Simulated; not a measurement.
A set of 12 reactions (group exchange), with CCSD(T)/CBS values in kJ/mol:

```csv
reaction,ΔE
`CC#C[SiH3]` + `O[SiH2]F` → `O[SiH](F)[SiH3]` + `C#CC`,50.5
`FB(F)c1ccccc1` + `[SnH4]` → `F[B](F)[SnH3]` + `c1ccccc1`,35.2
`NC[SiH2]BF` + GeH₄ → `NC[SiH2][GeH3]` + `BF`,-47.6
`BC[SiH2]S` + `[GaH3]` → `S[SiH2][GaH2]` + `BC`,-2.3
`CB(F)CCl` + `[AlH2][CH2][SiH3]` → `[SiH3][CH2][AlH][CH2]Cl` + `CBF`,-9.5
`F[CH2][ZnH]` + `CSC` → `CS[CH2][ZnH]` + `CF`,-21.2
`C[N](C)[ZnH]` + `CCBS` → `CC(C)BS` + `C[NH][ZnH]`,-29.4
`OCCCO` + `C#N` → `N#CCCO` + CH₃OH,-19.1
`CC1CCS1` + `BC=C` → `B/C=C/C` + `C1CSC1`,-4.2
`C[CH2][AlH][O][SiH3]` + `CCO` → `C[CH2][AlH2]` + `OCCO[SiH3]`,249.6
`OB(O)BS` + `[SiH3][SeH]` → `SB[SiH2][SeH]` + `OBO`,-11.2
`[F][Sn]([F])([F])[SeH]` + `[Cl][GeH2][Cl]` → `[Cl][GeH]([Cl])[SeH]` + `[F][SnH]([F])[F]`,18.2
```

Computed with an electronic-structure code on PBE0-D4/def2-TZVP structures; ΔE is electronic, products minus reactants. CCSD(T)/CBS is the MP2 limit (def2-TZVPP, def2-QZVPP) plus CCSD(T) − MP2 in def2-TZVPP, frozen cores. This one scheme is used for every species. DFT in def2-TZVPP. B3LYP here is the variant with VWN-RPA as its local correlation; programs differ in this. def2 core potentials past Kr. For Ga, Ge, Se, Sn outer-core shells are correlated without core-valence functions, which leaves a few kJ/mol of doubt a bond. Scalar relativity is left out up to krypton. One conformer a species, not always the lowest. Close contacts that the SMILES don't draw, and that count in the energies: Cl···Al 2.48 Å in `[SiH3][CH2][AlH][CH2]Cl`.

(1) Give the mean, mean absolute and largest difference (level minus CCSD(T)/CBS, kJ/mol) for: PBE-D4, r2SCAN-D4, PBE0-D4, ωB97M-V, B2PLYP, PBE, r2SCAN, PBE0, B3LYP, HF/def2-TZVPP, HF/def2-QZVPP, SCS-MP2/def2-QZVPP, MP2/CBS(def2), CCSD/CBS(def2). (An estimate is asked.)

The largest T1 diagnostic in the set is 0.015, for `C[NH][ZnH]` (customary mark 0.02).

CCSD(T)/CBS is a level of theory with its own doubt, and the functionals carry their triple-zeta basis error, so these figures describe this set and don't rank the functionals.

## Answers

(1) Computed: 
| level | mean | mean absolute | largest |
| --- | --- | --- | --- |
| PBE-D4 | -3.6 | 6.5 | -14.1 |
| r2SCAN-D4 | -0.3 | 3.7 | -8.1 |
| PBE0-D4 | -2.6 | 5.3 | -9.9 |
| ωB97M-V | 0.8 | 3.5 | 6.1 |
| B2PLYP | 1.1 | 3.5 | -7.2 |
| PBE | -3.1 | 7.5 | -14.0 |
| r2SCAN | -0.3 | 3.9 | -8.8 |
| PBE0 | -2.1 | 5.9 | -11.5 |
| B3LYP | 0.7 | 5.4 | -11.7 |
| HF/def2-TZVPP | 4.0 | 7.1 | 12.7 |
| HF/def2-QZVPP | 4.4 | 7.4 | -12.8 |
| SCS-MP2/def2-QZVPP | 1.7 | 2.7 | 11.3 |
| MP2/CBS(def2) | 0.3 | 3.8 | 9.8 |
| CCSD/CBS(def2) | 0.5 | 0.9 | 2.5 |

Wall times of runs on species here (3 to 14 atoms): PBE-D4/def2-TZVPP single point (48 runs), 0.35 to 4.5 s each on 2 to 4 threads, plus one NVIDIA H100 GPU for one of the runs; B97M-V/def2-TZVPP single point (41 runs), 0.85 to 21 s each on 2 to 4 threads, plus one NVIDIA H100 GPU for one of the runs; MP2/def2-QZVPP single point (32 runs), 6 to 50 s each on 2 to 4 threads, plus one NVIDIA H100 GPU for one of the runs; PBE0-D4/def2-TZVP vibrational analysis (40 runs), 2.1 s to 5 min each on 2 to 4 threads, plus one NVIDIA H100 GPU for one of the runs. They ran on various AMD EPYC, Arm Neoverse and Intel Xeon processors (where recorded). Some hosts and some GPUs were shared, so the times are rough. The program was a development build.
